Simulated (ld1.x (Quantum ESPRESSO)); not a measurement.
**An all-electron radial function and its pseudo partner (einsteinium)**

Columns: radius, all-electron u(r) and pseudo u(r) of the 5f shell (level -4.56 eV) of einsteinium in the configuration [Xe] 4f14 5d10 6s2 5f11 6p6 6d1 7s1 7p0; PW91, scalar-relativistic, TM scheme, ld1.x (Quantum ESPRESSO) 7.5.

| r (bohr) | all-electron | pseudo |
| --- | --- | --- |
| 0.152 | 0.4452 | -0.0106 |
| 0.305 | 0.3042 | -0.1348 |
| 0.458 | -0.3450 | -0.4566 |
| 0.610 | -0.8008 | -0.8211 |
| 0.762 | -0.9843 | -1.0187 |
| 0.915 | -0.9945 | -1.0223 |
| 1.068 | -0.9223 | -0.9309 |
| 1.220 | -0.8216 | -0.8222 |
| 1.372 | -0.7172 | -0.7172 |
| 1.525 | -0.6193 | -0.6193 |
| 1.678 | -0.5325 | -0.5325 |
| 1.830 | -0.4580 | -0.4580 |
| 1.982 | -0.3942 | -0.3942 |
| 2.135 | -0.3397 | -0.3397 |
| 2.288 | -0.2935 | -0.2935 |
| 2.440 | -0.2545 | -0.2545 |
| 2.592 | -0.2214 | -0.2214 |
| 2.745 | -0.1930 | -0.1930 |
| 2.898 | -0.1688 | -0.1688 |
| 3.050 | -0.1482 | -0.1482 |
| 3.202 | -0.1305 | -0.1305 |
| 3.355 | -0.1151 | -0.1151 |
| 3.508 | -0.1018 | -0.1018 |
| 3.660 | -0.0904 | -0.0904 |
| 3.812 | -0.0803 | -0.0803 |
| 3.965 | -0.0715 | -0.0715 |

How many radial nodes do the two functions have?

The all-electron 5f function has n − l − 1 = 1; the pseudo-wave has 0, since the states of the same l below it are removed with the core.

At about which radius was the pseudo-wave matched?

1.40 bohr, where the columns begin to agree (steps of 0.15 bohr).

Where does each function peak?

Outermost all-electron maximum near 0.92 bohr, pseudo maximum near 0.92 bohr (to the table’s step).

Is the pseudo-wave norm-conserving?

Yes: the TM scheme keeps the norm inside the radius equal to the all-electron one, which fixes the energy derivative of the logarithmic derivative at the level.

Time and hardware: the calculation behind this took 2.9 s on one thread (processor not recorded).
